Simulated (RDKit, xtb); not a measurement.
System: trimethylborane, C3H9B (charge 0, singlet). SMILES: CB(C)C

Atoms: B1, C2, C3, C4, H5, H6, H7, H8, H9, H10, H11, H12, H13. Bonds: B1-C2, B1-C3, B1-C4, C2-H5, C2-H6, C2-H7, C3-H8, C3-H9, C3-H10, C4-H11, C4-H12, C4-H13.

Optimised bond lengths (Å) and angles (degrees) at several levels: UFF with RDKit; GFN1-xTB with xtb; GFN2-xTB with xtb.

```
coordinate    UFF  GFN1-xTB  GFN2-xTB
----------  -----  --------  --------
B1-C2       1.591     1.575     1.578
B1-C4       1.591     1.575     1.578
C2-H5       1.110     1.092     1.090
C2-H6       1.110     1.090     1.087
C2-H7       1.110     1.091     1.090
C3-H10      1.110     1.092     1.090
C4-H11      1.110     1.090     1.087
C4-H12      1.110     1.091     1.090
C2-B1-C3    120.0     120.0     120.0
C2-B1-C4    120.0     120.1     120.0
C3-B1-C4    120.0     119.8     120.0
B1-C2-H5    109.5     109.3     110.6
B1-C2-H6    110.3     113.6     114.4
```
